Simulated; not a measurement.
Reaction (redistribution): `CC(=O)[O][SnH3]` + `O[SiH2][SiH2][GeH3]` → `O[SiH2][SiH2][SnH3]` + `CC(=O)[O][GeH3]`

Isolated molecules relaxed with PBE0-D4/def2-TZVP; ΔE leaves out vibrations. CCSD(T)/CBS is the MP2 limit (def2-TZVPP, def2-QZVPP) plus CCSD(T) − MP2 in def2-TZVPP, frozen cores. def2 core potentials past Kr. For Ge, Sn outer-core shells are correlated without core-valence functions, which leaves a few kJ/mol of doubt a bond. Scalar relativity is left out up to krypton. Each species was taken in one conformer, which may not be the lowest. Close contacts that the SMILES don't draw, and that count in the energies: Sn···O 2.65 Å in `CC(=O)[O][SnH3]`.

```
              species  CCSD(T)/CBS(def2) energy (Eh)
    `CC(=O)[O][SnH3]`                     -444.10417
`O[SiH2][SiH2][GeH3]`                    -2734.29003
`O[SiH2][SiH2][SnH3]`                     -872.19303
    `CC(=O)[O][GeH3]`                    -2306.19992
```

Question: Work out ΔE.

Answer: ΔE = (-872.19303) + (-2306.19992) − (-444.10417) − (-2734.29003) = 0.00125 Eh = +3.3 kJ/mol.

Largest T1 diagnostic among the species: 0.016.

Wall-clock times of runs on species here (11 to 12 atoms): PBE0-D4/def2-TZVPP single point (4 runs), 2.3 to 3.6 s each; CCSD(T)/def2-TZVPP single point (4 runs), 63 s to 5 min each. They ran on 4 threads of various Arm Neoverse and Intel Xeon processors. The hosts were shared, and the program was a development build.
